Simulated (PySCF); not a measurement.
Radial density of Rn⁺ (radon, charge +1)

revPBE, [Xe] 4f14 5d10 6s1 6p6, 2S determinant (an excited configuration). All numbers are calculated (PySCF 2.14, the spin-free X2C one-electron Hamiltonian (Gaussian nucleus), in x2c-QZVPPall).

```csv
r (bohr),4πr²ρ (e/bohr),4πr²(ρα − ρβ)
0.0171,107.8,0.0006
0.0288,129.5,0.0156
0.0484,164.9,0.0196
0.0814,129.0,0.0013
0.137,155.3,0.0394
0.230,90.93,0.0485
0.388,96.71,-0.0028
0.652,34.13,0.2086
1.10,17.83,0.1646
1.84,5.689,0.7775
3.10,1.501,0.0549
5.22,0.04708,-0.0032
8.78,3.381e-05,0.0000
```

Densities and radii are taken from the X2C orbitals without a picture-change correction, which distorts them close to the nucleus.

Spin-orbit coupling, which splits the p, d and f shells strongly at this Z, is absent.

**Question.** Where is the radial spin density 4πr²(ρα − ρβ) most negative, and why is it negative at all?

**Answer.** Around r = 5.22 bohr, down to -0.0032 e/bohr: exchange with the open shell polarises the paired shells in an unrestricted calculation.
